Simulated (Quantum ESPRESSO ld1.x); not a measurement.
Values are calculated unless marked as measured or tabulated.
Task: Fm45+, configuration [Kr] 4d10 4f9. Code: ld1.x of Quantum ESPRESSO 7.5. Model: Dirac Kohn-Sham, PBEsol, spin-unpolarised, spherical densities, point nucleus; open shells are shared between the two j in proportion to 2j + 1. Some entries of the table are withheld. Estimate them.

orbital,occ.,eigenvalue (eV),<r> (bohr),r(max) (bohr)
1s1/2,2,-144412,(1),0.0069
2s1/2,2,-29366.8,0.04936,0.042
2p1/2,2,-28441.7,0.03948,0.030
2p3/2,4,-22583.3,0.05087,0.040
3s1/2,2,-8949.65,0.1288,0.120
3p1/2,2,(2),0.1204,0.111
3p3/2,4,(3),0.1405,0.130
3d3/2,4,-6520.90,(4),0.100
3d5/2,6,-6253.32,(5),0.104
4s1/2,2,-3610.15,(6),0.264
4p1/2,2,-3420.07,0.2674,0.257
4p3/2,4,-3011.83,0.3016,0.292
4d3/2,4,(7),(8),0.277
4d5/2,6,(9),(10),0.286
4f5/2,3.85714,-2276.85,0.2761,0.234
4f7/2,5.14286,-2254.22,0.2802,0.238

Result: 
(1) 1s1/2 <r> (bohr): 0.01197
(2) 3p1/2 eigenvalue (eV): -8534.95
(3) 3p3/2 eigenvalue (eV): -7144.26
(4) 3d3/2 <r> (bohr): 0.1204
(5) 3d5/2 <r> (bohr): 0.1262
(6) 4s1/2 <r> (bohr): 0.2713
(7) 4d3/2 eigenvalue (eV): -2721.81
(8) 4d3/2 <r> (bohr): 0.2916
(9) 4d5/2 eigenvalue (eV): -2646.08
(10) 4d5/2 <r> (bohr): 0.3009

Time and hardware: the run behind this took 0.73 s on one thread (processor not recorded).
